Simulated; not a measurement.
Reaction (ligand exchange at the Si–N bond): `O/C=N/[SiH2]Cl` + `CN[SiH2]F` → `CN([SiH2]F)[SiH2]Cl` + `N=CO`

Gas-phase electronic energies from the program, PBE0-D4/def2-TZVP geometries. CCSD(T)/CBS is the MP2 limit (def2-TZVPP, def2-QZVPP) plus CCSD(T) − MP2 in def2-TZVPP, frozen cores. This one scheme is used for every species. DFT in def2-TZVPP. One conformer a species, not always the lowest.

`O/C=N/[SiH2]Cl`:

Cartesian coordinates in Å:
```
O 1.762 -0.983 1.406
C 0.747 -0.761 0.573
N 0.322 0.388 0.295
Si -0.959 0.819 -0.747
Cl -1.864 -0.828 -1.612
H 2.067 -0.118 1.719
H 0.359 -1.707 0.186
H -1.998 1.533 0.025
H -0.436 1.658 -1.846
```

`CN[SiH2]F`:

Z-matrix (Å, degrees):
```
C
N 1 1.449
H 1 1.096 2 112.9
H 1 1.094 2 111.2 3 122.0
H 1 1.092 2 109.4 3 -119.7
Si 2 1.693 1 125.5 3 98.3
H 2 1.007 1 113.9 3 -65.7
F 6 1.606 2 114.8 1 -76.1
H 6 1.481 2 108.5 1 41.1
H 6 1.480 2 108.0 1 165.7
```

`CN([SiH2]F)[SiH2]Cl`:

```xyz
13

C     0.260    0.661   -1.343
N    -0.016    0.039   -0.043
Si   -1.000    0.873    1.081
F    -2.554    0.761    0.710
Si    0.641   -1.522    0.235
Cl    2.696   -1.438    0.368
H    -0.022    1.717   -1.329
H    -0.298    0.175   -2.148
H     1.326    0.612   -1.580
H    -0.820    0.264    2.415
H    -0.683    2.318    1.029
H     0.359   -2.421   -0.906
H     0.110   -2.040    1.512
```

`N=CO`:

```xyz
6

N     0.558    0.357   -0.798
C    -0.186    0.152    0.196
O    -0.352   -1.065    0.720
H     0.564    1.337   -1.058
H    -0.773    0.889    0.748
H     0.188   -1.671    0.192
```

CCSD(T)/CBS gives -0.7 kcal/mol.

Another level gave 0.0 kcal/mol. Which?
A. HF/def2-TZVPP
B. CCSD(T)/def2-TZVPP
C. B2PLYP/def2-TZVPP
D. ωB97M-V/def2-TZVPP

D. ωB97M-V 0.0, HF/def2-TZVPP 2.4, B2PLYP 1.2, CCSD(T)/def2-TZVPP -1.0 kcal/mol.

Largest T1 diagnostic among the species: 0.014.

In def2-TZVPP, CCSD(T) changes the Hartree–Fock value by −3.4 kcal/mol (the triples alone add −0.3 kcal/mol) and MP2 changes it by −3.1 kcal/mol. The D4 term adds −1.9 kcal/mol with B3LYP and −1.1 kcal/mol with PBE0; it sums over pairs of atoms, weighted by their polarisabilities, and B3LYP, whose exchange is more repulsive, gets the larger term.

B3LYP here is the variant with VWN-RPA as its local correlation; programs differ in this.

CCSD(T)/CBS has its own doubt, a few kJ/mol and more with outer-core shells, so smaller differences from it don't rank the levels.

Wall times of runs on species here (6 to 13 atoms): PBE0-D4/def2-TZVPP single point (4 runs), 0.85 to 7 s each on 2 to 4 threads, plus one NVIDIA H100 GPU for one of the runs; wB97M-V/def2-TZVPP single point (4 runs), 3.4 to 13 s each on 2 to 4 threads, plus one NVIDIA H100 GPU for one of the runs; PBE0-D4/def2-TZVP relaxation (4 runs), 8 s to 2.9 min each on 2 to 4 threads, plus one NVIDIA H100 GPU for one of the runs; CCSD(T)/def2-QZVPP single point, 9.2 min on 2 threads. They ran on various AMD EPYC, Arm Neoverse and Intel Xeon processors. The hosts and some GPUs were shared, so the times are rough. The program was a development build.
